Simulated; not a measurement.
Sg X, 97 electrons, occupied as [Rn] 5f11.

Method: non-relativistic Kohn-Sham, r2SCAN, spin-polarised, spherical densities, point nucleus; open shells are filled with parallel spins first (spin-orbit coupling, left out, can overturn this in heavy ions); meta-GGA in the generalised Kohn-Sham scheme; relativity is left out, which matters for an element this heavy; computed with a radial shooting solver on a logarithmic mesh with Libxc functionals.

Energy parts (Ry):
| part | energy |
|---|---|
| total | -71814.1936 |
| kinetic | 71802.3373 |
| electron-nucleus | -169320.9898 |
| Hartree | 26793.0674 |
| exchange-correlation | -1088.6086 |

Orbitals (lengths in bohr, moments of r in powers of bohr; r(90%) holds 90 % of the orbital's charge):
1s up: occ. 1; eigenvalue (Ry) -9928.194; r(90%) 0.0253; <r> 0.01425; <1/r> 105.4
1s down: occ. 1; eigenvalue (Ry) -9928.194; r(90%) 0.0253; <r> 0.01425; <1/r> 105.4
2s up: occ. 1; eigenvalue (Ry) -1783.968; r(90%) 0.0908; <r> 0.05933; <1/r> 25.16
2s down: occ. 1; eigenvalue (Ry) -1783.964; r(90%) 0.0908; <r> 0.05933; <1/r> 25.16
2p up: occ. 3; eigenvalue (Ry) -1733.925; r(90%) 0.0804; <r> 0.04996; <1/r> 25.20
2p down: occ. 3; eigenvalue (Ry) -1733.922; r(90%) 0.0804; <r> 0.04996; <1/r> 25.20
3s up: occ. 1; eigenvalue (Ry) -480.1885; r(90%) 0.212; <r> 0.1461; <1/r> 10.04
3s down: occ. 1; eigenvalue (Ry) -480.0823; r(90%) 0.212; <r> 0.1461; <1/r> 10.05
3p up: occ. 3; eigenvalue (Ry) -454.9951; r(90%) 0.205; <r> 0.1381; <1/r> 10.01
3p down: occ. 3; eigenvalue (Ry) -454.8994; r(90%) 0.205; <r> 0.1381; <1/r> 10.01
3d up: occ. 5; eigenvalue (Ry) -407.9525; r(90%) 0.183; <r> 0.1190; <1/r> 9.970
3d down: occ. 5; eigenvalue (Ry) -407.8851; r(90%) 0.183; <r> 0.1190; <1/r> 9.971
4s up: occ. 1; eigenvalue (Ry) -138.9866; r(90%) 0.431; <r> 0.3035; <1/r> 4.691
4s down: occ. 1; eigenvalue (Ry) -138.9716; r(90%) 0.430; <r> 0.3035; <1/r> 4.691
4p up: occ. 3; eigenvalue (Ry) -126.7261; r(90%) 0.431; <r> 0.3010; <1/r> 4.618
4p down: occ. 3; eigenvalue (Ry) -126.7062; r(90%) 0.431; <r> 0.3010; <1/r> 4.618
4d up: occ. 5; eigenvalue (Ry) -103.7538; r(90%) 0.430; <r> 0.2931; <1/r> 4.482
4d down: occ. 5; eigenvalue (Ry) -103.7205; r(90%) 0.430; <r> 0.2931; <1/r> 4.482
4f up: occ. 7; eigenvalue (Ry) -71.60725; r(90%) 0.414; <r> 0.2725; <1/r> 4.290
4f down: occ. 7; eigenvalue (Ry) -71.53768; r(90%) 0.414; <r> 0.2725; <1/r> 4.289
5s up: occ. 1; eigenvalue (Ry) -40.24090; r(90%) 0.842; <r> 0.6013; <1/r> 2.275
5s down: occ. 1; eigenvalue (Ry) -39.98867; r(90%) 0.842; <r> 0.6009; <1/r> 2.278
5p up: occ. 3; eigenvalue (Ry) -34.99175; r(90%) 0.872; <r> 0.6177; <1/r> 2.193
5p down: occ. 3; eigenvalue (Ry) -34.73564; r(90%) 0.871; <r> 0.6173; <1/r> 2.195
5d up: occ. 5; eigenvalue (Ry) -25.52748; r(90%) 0.945; <r> 0.6577; <1/r> 2.017
5d down: occ. 5; eigenvalue (Ry) -25.26724; r(90%) 0.945; <r> 0.6576; <1/r> 2.018
5f up: occ. 7; eigenvalue (Ry) -13.67306; r(90%) 1.15; <r> 0.7658; <1/r> 1.680
5f down: occ. 4; eigenvalue (Ry) -13.42586; r(90%) 1.15; <r> 0.7688; <1/r> 1.676
6s up: occ. 1; eigenvalue (Ry) -13.36836; r(90%) 1.70; <r> 1.221; <1/r> 1.069
6s down: occ. 1; eigenvalue (Ry) -13.27086; r(90%) 1.71; <r> 1.228; <1/r> 1.060
6p up: occ. 3; eigenvalue (Ry) -11.54083; r(90%) 1.81; <r> 1.297; <1/r> 0.9993
6p down: occ. 3; eigenvalue (Ry) -11.46271; r(90%) 1.82; <r> 1.305; <1/r> 0.9908
6d up: occ. 0; eigenvalue (Ry) -8.47836; r(90%) 2.10; <r> 1.491; <1/r> 0.8608
6d down: occ. 0; eigenvalue (Ry) -8.42816; r(90%) 2.11; <r> 1.498; <1/r> 0.8550
7s up: occ. 0; eigenvalue (Ry) -6.16817; r(90%) 3.13; <r> 2.256; <1/r> 0.5802
7s down: occ. 0; eigenvalue (Ry) -6.12154; r(90%) 3.14; <r> 2.263; <1/r> 0.5793

The highest occupied level is 6p down at -155.96 eV. Virial ratio -V/T = 2.00017. Summed over all electrons, <r^2> = 33.67 bohr^2, which gives a Langevin (diamagnetic) susceptibility term of -26.7 x 10^-6 cm^3/mol. The density falls to 0.001 e/bohr^3 at r = 2.66 bohr. For comparison, the ionisation energy in NIST's Atomic Spectra Database is 170 eV (theoretical). In exact Kohn-Sham theory the highest level is minus the ionisation energy, but local and semilocal functionals leave it too shallow, through self-interaction and a potential that decays too fast; potentials with the right tail come closer. Spin moment in Bohr magnetons: 3.

Timing: the calculation behind this took 0.23 s on one thread of Arm Neoverse V2. The host was shared with other jobs.
